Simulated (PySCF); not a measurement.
**Stationary points of HNoO**

Computed with PBE in PySCF with No Stuttgart RSC 1997 with ECP60, O def2-SVP, H def2-SVP; scalar-relativistic core potentials, no spin–orbit coupling; density-fitted integrals.

Relaxations began from a few typed shapes; open shells are unrestricted. The search is not exhaustive: other isomers or separated fragments can lie lower, and high-lying points may rest on an excited occupation.

```tsv
spin	group	bonds	angles	imaginary modes (cm⁻¹)	ΔE (kJ/mol)	ΔE with ZPE (kJ/mol)
doublet	Cs	No–H 2.021 Å, No–O 1.910 Å	H–No–O 139.8°	none	0.0	0.0
doublet	C∞v	No–H 2.036 Å, No–O 1.897 Å	H–No–O 180.0°	237i, 237i	8.0	–
```

The lowest minimum found is the doublet Cs: No–H 2.021 Å, No–O 1.910 Å; H–No–O 139.8°.

Formally No is in oxidation state +3, with 13 electrons left for the f, d and s shells; the Mulliken f population is 13.72 and the spin on No 0.28.

For the lowest minimum: with open d or f shells other occupations or spin states may lie lower. The pruned grid is coarse for the open f shell: energies are uncertain by about 2 kJ/mol and soft modes are noisy. No spin–orbit coupling is included, which matters more the heavier the element.

Timing: of two timed runs behind this (inputs of 3 atoms), the shorter took 68 s of wall time and the longer 2.2 min, on 4 threads (processor not recorded).
